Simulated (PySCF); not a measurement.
Work out the structure from these simulated measurements.

Elements present: C, H and O. Monoisotopic mass: 96.0575 u.

- 13C NMR: chemical shifts (computed TMS as zero) by class: 163.5 (1 C), 146.0 (1 C), 116.3 (1 C), 111.4 (1 C), 26.6 (1 C), 16.3 (1 C) ppm [GIAO B97-2/pcSseg-2]
- 1H NMR: chemical shifts (computed TMS as zero) by class: 7.42 (1 H), 6.42 (1 H), 6.15 (1 H), 2.64 (2 H), 1.23 (3 H) ppm [GIAO B97-2/pcSseg-2]
- Valence photoelectron: vertical ionisation energy: 8.35 eV [ΔSCF wB97X-D/def2-SVPD]
- XPS: C1s 290.1, C1s 290.3, C1s 290.6, C1s 291.0, C1s 291.3, C1s 291.4, O1s 539.7 eV [ΔSCF SCAN, pcX-2 on the ionised atom, pcseg-1 elsewhere, spin-free X2C]
- Rotational structure: rotational constants A, B, C: 6.770, 1.958, 1.657 GHz [PBE0-D3(BJ)/def2-SVP]
- Polarisability: 72.6 au [wB97X-D/def2-SVPD]
- Triplet: lowest triplet excitation (Tamm–Dancoff): 4.07 eV [TDA wB97X-D/def2-SVPD]
- Dipole: 0.56 D [wB97X-D/def2-SVPD]

The electronic properties come from PySCF, for the isolated species, density fitting. Levels stand in brackets. Geometry: PBE0-D3(BJ)/def2-SVP, one conformer, isolated molecule. Each NMR value is the plain mean over a class of atoms that symmetry, rotation or inversion makes alike.

Question: Which formula fits the mass and the elements?

Answer: C6H8O (calculated 96.0575). No other formula that holds each of these elements comes within 0.0003 u with a fitting electron parity and a possible valence count.

Question: Propose a structure and show how it fits.

Answer: Numbering: `[CH3:1][CH2:2][c:3]1[cH:4][cH:5][cH:6][o:7]1`. Its formula, C6H8O, gives 3 degrees of unsaturation: 1 ring and 2 π bonds in the structure found (Kekulé form). 6 carbons fall into 6 classes; from least to most shielded: substituted aromatic carbon [C3] (163.5 ppm), aromatic CH next to a ring oxygen [C6] (146.0 ppm), aromatic CH carbon [C5] (116.3 ppm), aromatic CH carbon [C4] (111.4 ppm), benzylic-type carbon [C2] (26.6 ppm), methyl carbon [C1] (16.3 ppm). Hydrogen classes from least to most shielded: 1 H on an aromatic CH next to a ring oxygen, C6 (7.42 ppm), 1 H on an aromatic CH carbon, C5 (6.42 ppm), 1 H on an aromatic CH carbon, C4 (6.15 ppm), 2 H on a benzylic-type carbon, C2 (2.64 ppm), 3 H on a methyl carbon, C1 (1.23 ppm, a mean of values up to 0.6 ppm apart in this geometry). The core levels belong to: C1s 290.1 eV, aromatic CH carbon [C4]; C1s 290.3 eV, aromatic CH carbon [C5]; C1s 290.6 eV, methyl carbon [C1]; C1s 291.0 eV, benzylic-type carbon [C2]; C1s 291.3 eV, aromatic CH next to a ring oxygen [C6]; C1s 291.4 eV, substituted aromatic carbon [C3]; O1s 539.7 eV, furan-type oxygen [O7]. The first electron is taken from the HOMO, whose largest Löwdin shares are 0.26 on the aromatic CH next to a ring oxygen, 0.24 on the substituted aromatic carbon, 0.16 on an aromatic CH carbon and 0.14 on an aromatic CH carbon. The optimised geometry has point group C1 and is an asymmetric top. Structure: `CCc1ccco1`. Computed isomers that give other values at the same levels: `OCC1C=CC=C1` (rotational constant A: 4.917 GHz; this holds for the one conformer computed); `C=C/C=C/C(C)=O` (rotational constant A: 8.820 GHz; this holds for the one conformer computed); `CC#CCC(C)=O` (rotational constant A: 7.363 GHz; this holds for the one conformer computed). The assignments are read from this structure; whether some other isomer fits the data as well wasn't checked.

Conformer computed: `[CH3:1][CH2:2][c:3]1[cH:4][cH:5][cH:6][o:7]1`: C1–C2–C3–C4 -118°.

Time and hardware: 7 timed runs behind this (inputs of 15 atoms) needed 33 to 72 s of wall time each (median 62 s), on one thread (processor not recorded). Among them: PBE0-D3(BJ)/def2-SVP geometry optimisation (4 runs), 33 to 72 s each; TDDFT wB97X-D/def2-SVPD, 62 s; B97-2/pcSseg-2 NMR shielding, 64 s. The times give a sense of scale, and aren't a controlled comparison.
